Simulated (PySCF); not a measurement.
**A small calculation by hand: entropy of an ideal gas**

B(H)3(PH3) (BH₆P), SMILES B.P (of its parts, which are bonded in the computed structure), neutral, multiplicity 1.

Coordinates come from a PBE-D3(BJ)/def2-TZVP optimisation. The isomer is the one that the SMILES or the coordinates give; other isomers of the formula were not compared.

PBE-D3(BJ)/def2-TZVP in PySCF 2.14.0 gives the harmonic wavenumbers 244, 367, 367, 575, 802, 802, 980, 1047, 1083, 1083, 1103, 1103, 2387, 2398, 2398, 2404, 2492, 2492 cm⁻¹ and the rotational temperatures 2.7188, 0.5203, 0.5203 K. The molar mass is 47.83 g/mol, the symmetry number 3, the spin multiplicity 1.

Problem. Work out the entropy at 298.15 K and 1 atm in the rigid-rotor, harmonic-oscillator model.

Solution. 
Translation (Sackur–Tetrode at 1 atm): S = R[1.5 ln M + 2.5 ln T − 1.16487] = 157.0 J/(mol K).
Rotation: q = (√π/σ) T^1.5/√(θA θB θC) = 3550, S = R[ln q + 3/2] = 80.4 J/(mol K).
Vibration: with u = 1.4388 ν/T, each mode gives R[u/(e^u − 1) − ln(1 − e^−u)]:
```csv
ν (cm⁻¹),modes,u,S (J/(mol K))
244,1,1.18,7.42
367,2,1.77,9.14
575,1,2.77,2.07
802,2,3.87,1.72
980,1,4.73,0.42
1047,1,5.05,0.32
1083,2,5.23,0.56
1103,2,5.32,0.52
```
The stiffer modes add less than 0.005 each. Sum 22.2 J/(mol K).
Spin: R ln 1 = 0.0 J/(mol K).
Total 259.6 J/(mol K); the program's own thermochemistry gives 259.6. Translation makes up 60 % and vibration 9 %. Anharmonicity, hindered rotation and orbital degeneracy are left out.
